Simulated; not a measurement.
Computed with an electronic-structure code on PBE0-D4/def2-TZVP structures; ΔE is electronic, products minus reactants. CCSD(T)/CBS adds triple-zeta CCSD(T) − MP2 to the extrapolated MP2 energy (def2 sets, frozen cores). This one scheme is used for every species. Functionals use def2-TZVPP. HSE06 is defined as in plane-wave codes. Each species was taken in one conformer, which may not be the lowest.

`FBO[SiH3]` + `Cc1ncc[nH]1` → `CB(F)O[SiH3]` + `c1c[nH]cn1`  (formal exchange of groups at a B–H bond)

Q: Is it downhill or uphill in electronic energy at CCSD(T)/CBS, and by how much? (Best estimate.)

A: The calculation gave: Downhill: ΔE = -31.9 kJ/mol.

Q: What do these levels give: revPBE-D4, r2SCAN-D4, r2SCANh, HSE06, RPA@PBE/def2-TZVPP, MP2/def2-SVP? (Estimate.)

A: Computed: revPBE-D4 -30.6, r2SCAN-D4 -35.2, r2SCANh -35.2, HSE06 -32.9, RPA@PBE/def2-TZVPP -29.0, MP2/def2-SVP -26.9 kJ/mol.

Largest T1 diagnostic among the species: 0.013.

At CCSD(T), def2-SVP lies +4.2 kJ/mol from the extrapolated value and def2-TZVPP +0.5 kJ/mol. Leaving LDA and LC-ωPBE aside and taking each functional with its dispersion term where it has one, the values, not all of them listed here, spread over 7.1 kJ/mol, from B97M-V to revPBE-D4.

Wall-clock times of runs on species here (8 to 12 atoms): revPBE-D4/def2-TZVPP single point (4 runs), 1.4 to 2.7 s each; PBE0-D4/def2-TZVP vibrational analysis (4 runs), 84 s to 3.1 min each. They ran on 2 to 4 threads of various AMD EPYC, Arm Neoverse and Intel Xeon processors. The hosts were shared, so the times are rough. The program was a development build.
